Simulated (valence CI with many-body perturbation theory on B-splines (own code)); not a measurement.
# E1 line list for Rg106+

Level of theory: configuration interaction combined with many-body perturbation theory (CI+MBPT): three valence electrons over a frozen Dirac-Fock core [He], a basis of 11 s, 11 p, 10 d, 8 f, 5 g, 2 h functions for each j, with the one-electron correlation potential Σ1 (screened to all orders), the two-electron term Σ2, the three-electron term Σ3, Breit, model QED; selected single and double excitations, second order for the rest, scaled by the run's own slope (own B-spline code, finite nucleus).

No measured spectrum was set against this ion. As an estimate, large intervals hold to a few tenths of a per cent, small ones and those within an open d or f shell to about a per cent. The start configuration was taken from a lighter ion of the sequence.

Lines 51 to 100 of 543 in falling wavelength, among levels below 383520 × 10³ cm⁻¹, chosen from the strongest by gf and those to the six lowest levels. Wavelengths and rates use the calculated energies. Electric multipoles are in the length gauge, E1 and E2 with the static RPA response of the core. Weak lines are less certain than strong ones. Lines between different terms over intervals too small for the method are left out, as are lines whose strength nearly cancels. The highest levels of a list are the least certain.

Levels are named by their leading jj configuration (3d3/2^4 stands for four electrons in 3d with j = 3/2), which in mixed levels can hold well under half, so a name can repeat and another be missing. Letters in brackets count levels of one name in rising energy.

```csv
λ vac (Å),Upper,Lower,A (s⁻¹),S (a.u.)
18.07,(2s 2p1/2 5p3/2) J=1/2,(2s 2p1/2 5s) J=1/2 [b],9.14e+12,5.32e-02
18.05,(2s 2p1/2 5d3/2) J=3/2 [b],(2s 2p1/2 5p1/2) J=3/2,3.92e+12,4.56e-02
17.99,(2p1/2^2 5p3/2) J=3/2,(2p1/2^2 5s) J=1/2,1.04e+13,1.19e-01
17.96,(2s 2p1/2 5p3/2) J=3/2 [a],(2s 2p1/2 5s) J=1/2 [a],1.04e+13,1.19e-01
17.93,(2s^2 5p3/2) J=3/2,(2s^2 5s) J=1/2,1.06e+13,1.20e-01
17.91,(2s 2p1/2 5p3/2) J=5/2,(2s 2p1/2 5s) J=3/2,1.04e+13,1.77e-01
17.90,(2s 2p1/2 5p3/2) J=3/2 [b],(2s 2p1/2 5s) J=3/2,4.66e+12,5.28e-02
16.76,(2p1/2 2p3/2 3d5/2) J=5/2 [b],(2p1/2 2p3/2 3p3/2) J=3/2 [b],9.62e+11,1.34e-02
16.74,(2p1/2 2p3/2 3d5/2) J=7/2 [b],(2p1/2 2p3/2 3p3/2) J=5/2 [b],1.07e+12,1.99e-02
16.70,(2p1/2^2 3d5/2) J=5/2,(2p1/2^2 3p3/2) J=3/2,1.38e+12,1.90e-02
16.62,(2s 2p3/2 3d5/2) J=7/2 [a],(2s 2p3/2 3p3/2) J=5/2 [a],1.13e+12,2.05e-02
16.61,(2s 2p1/2 3d5/2) J=5/2 [a],(2s 2p1/2 3p3/2) J=3/2 [a],1.42e+12,1.93e-02
16.60,(2s 2p1/2 3d5/2) J=7/2,(2s 2p1/2 3p3/2) J=5/2,1.42e+12,2.57e-02
16.52,(2s 2p1/2 3d5/2) J=5/2 [b],(2s 2p1/2 3p3/2) J=3/2 [b],1.23e+12,1.65e-02
16.51,(2s 2p3/2 3d5/2) J=5/2 [b],(2s 2p3/2 3p3/2) J=3/2 [b],1.24e+12,1.66e-02
16.42,(2p1/2 2p3/2 3d5/2) J=7/2 [a],(2p1/2 2p3/2 3p3/2) J=5/2 [a],1.22e+12,2.14e-02
16.41,(2s 2p3/2 3d5/2) J=9/2,(2s 2p3/2 3p3/2) J=7/2,1.49e+12,3.25e-02
16.37,(2s^2 3d5/2) J=5/2,(2s^2 3p3/2) J=3/2,1.53e+12,1.98e-02
16.32,(2p1/2 2p3/2 3d5/2) J=9/2,(2p1/2 2p3/2 3p3/2) J=7/2,1.23e+12,2.63e-02
16.19,(2s 2p3/2 3d5/2) J=7/2 [b],(2s 2p3/2 3p3/2) J=5/2 [b],1.45e+12,2.43e-02
16.12,(2p1/2 2p3/2 3d5/2) J=5/2 [a],(2p1/2 2p3/2 3p3/2) J=3/2 [a],1.01e+12,1.25e-02
9.231,(2s 2p1/2 4d3/2) J=3/2 [b],(2s 2p1/2 4p1/2) J=1/2 [b],1.50e+13,2.33e-02
9.203,(2s 2p1/2 4d3/2) J=1/2,(2s 2p1/2 4p1/2) J=1/2 [b],2.24e+13,1.73e-02
9.170,(2p1/2 2p3/2 3p1/2) J=5/2,(2s 2p1/2 4p1/2) J=3/2,6.70e+12,1.53e-02
9.149,(2p1/2 2p3/2 3s) J=3/2 [b],(2s 2p1/2 4s) J=1/2 [a],5.58e+12,8.43e-03
9.120,(2s^2 4d3/2) J=3/2,(2s^2 4p1/2) J=1/2,2.72e+13,4.07e-02
9.104,(2p1/2^2 4d3/2) J=3/2,(2p1/2^2 4p1/2) J=1/2,2.82e+13,4.20e-02
9.092,(2s 2p1/2 4d3/2) J=3/2 [a],(2s 2p1/2 4p1/2) J=1/2 [a],2.60e+13,3.86e-02
9.051,(2s 2p1/2 4d3/2) J=5/2,(2s 2p1/2 4p1/2) J=3/2,2.14e+13,4.69e-02
9.044,(2s^2 4d5/2) J=5/2,(2s 2p1/2 4s) J=3/2,4.77e+12,1.05e-02
9.031,(2s 2p1/2 4d3/2) J=3/2 [b],(2s 2p1/2 4p1/2) J=3/2,1.26e+13,1.83e-02
9.005,(2s 2p1/2 4p3/2) J=3/2 [b],(2s 2p1/2 4s) J=1/2 [b],1.61e+13,2.32e-02
8.994,(2p1/2^2 4p3/2) J=3/2,(2p1/2^2 4s) J=1/2,3.24e+13,4.65e-02
8.991,(2s 2p1/2 4p3/2) J=1/2,(2s 2p1/2 4s) J=1/2 [b],2.41e+13,1.73e-02
8.950,(2s^2 4p3/2) J=3/2,(2s^2 4s) J=1/2,3.27e+13,4.63e-02
8.939,(2s 2p1/2 4p3/2) J=5/2,(2s 2p1/2 4s) J=3/2,2.81e+13,5.95e-02
8.930,(2s 2p1/2 4p3/2) J=3/2 [a],(2s 2p1/2 4s) J=1/2 [a],2.65e+13,3.72e-02
8.884,(2s 2p1/2 4p3/2) J=3/2 [b],(2s 2p1/2 4s) J=3/2,1.23e+13,1.70e-02
7.619,(2s 2p1/2 6p1/2) J=3/2,(2s 2p1/2 5d3/2) J=3/2 [b],9.16e+12,8.00e-03
7.602,(2s 2p1/2 6s) J=3/2,(2s 2p1/2 5p3/2) J=3/2 [b],1.57e+13,1.36e-02
7.599,(2s 2p1/2 6s) J=3/2,(2s 2p1/2 5p3/2) J=5/2,5.32e+13,4.61e-02
7.598,(2s 2p1/2 6p1/2) J=3/2,(2s 2p1/2 5d3/2) J=5/2,3.45e+13,2.99e-02
7.596,(2s^2 6p1/2) J=1/2,(2s^2 5d3/2) J=3/2,4.62e+13,2.00e-02
7.596,(2s 2p1/2 6p1/2) J=1/2 [a],(2s 2p1/2 5d3/2) J=3/2 [a],4.58e+13,1.98e-02
7.594,(2s 2p1/2 6s) J=1/2 [a],(2s 2p1/2 5p3/2) J=3/2 [a],7.10e+13,3.07e-02
7.591,(2s 2p1/2 6p1/2) J=1/2 [b],(2s 2p1/2 5d3/2) J=1/2,2.02e+13,8.73e-03
7.590,(2s^2 6s) J=1/2,(2s^2 5p3/2) J=3/2,7.12e+13,3.07e-02
7.589,(2s 2p1/2 6p1/2) J=1/2 [b],(2s 2p1/2 5d3/2) J=3/2 [b],2.30e+13,9.90e-03
7.586,(2s 2p1/2 6s) J=1/2 [b],(2s 2p1/2 5p3/2) J=1/2,3.13e+13,1.35e-02
7.582,(2s 2p1/2 6s) J=1/2 [b],(2s 2p1/2 5p3/2) J=3/2 [b],3.96e+13,1.70e-02
```

Cost: the run behind this took 86 s on one thread of Arm Neoverse V2. The host was shared with other jobs, which can slow a run.
